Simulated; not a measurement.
Consider the cleavage of the Ge–Al bond: `[Cl][AlH][GeH3]` + `C=CN[SiH2]Cl` → `C=C[N]([GeH3])[SiH2]Cl` + `[AlH2][Cl]`.

Computed with an electronic-structure code on PBE0-D4/def2-TZVP structures; ΔE is electronic, products minus reactants. CBS: MP2 limit from def2 TZ/QZ plus the TZ coupled-cluster correction, frozen cores. This one scheme is used for every species. Functionals use def2-TZVPP. B3LYP here is the variant with VWN-RPA as its local correlation; programs differ in this. For Ge outer-core shells are correlated without core-valence functions, which leaves a few kJ/mol of doubt a bond. Scalar relativity is left out up to krypton. Each species was taken in one conformer, which may not be the lowest.

Problem. Is it downhill or uphill in electronic energy at CCSD(T)/CBS, and by how much? (Best estimate.)

Solution. The calculation gave: Uphill: ΔE = +18.0 kJ/mol.

Problem. What do these levels give: r2SCAN-D4, B2PLYP, PBE, B3LYP, HF/def2-QZVPP, CCSD/CBS(def2)? (Best estimate.)

Solution. The calculation gave: r2SCAN-D4 30.5, B2PLYP 25.0, PBE 45.3, B3LYP 37.9, HF/def2-QZVPP 23.5, CCSD/CBS(def2) 20.7 kJ/mol.

Largest T1 diagnostic among the species: 0.012.

From PBE to PBE0 (25 % exact exchange), in def2-TZVPP and without D4, ΔE moves by −4.0 kJ/mol. In def2-TZVPP, CCSD(T) changes the Hartree–Fock value by −8.8 kJ/mol (the triples alone add −2.7 kJ/mol) and MP2 changes it by −17.3 kJ/mol. The D4 term adds −13.7 kJ/mol with B3LYP and −7.5 kJ/mol with PBE0; it sums over pairs of atoms, weighted by their polarisabilities, and B3LYP, whose exchange is more repulsive, gets the larger term.

Wall times of runs on species here (4 to 14 atoms): PBE0-D4/def2-TZVPP single point (4 runs), 0.5 to 9 s each on 2 to 4 threads, plus one NVIDIA H100 GPU for one of the runs; PBE0-D4/def2-TZVP vibrational analysis (3 runs), 2.9 to 85 s each on 2 to 4 threads. They ran on AMD EPYC 7R13 or Arm Neoverse V1 (where recorded). Some hosts and some GPUs were shared, so the times are rough. The program was a development build.
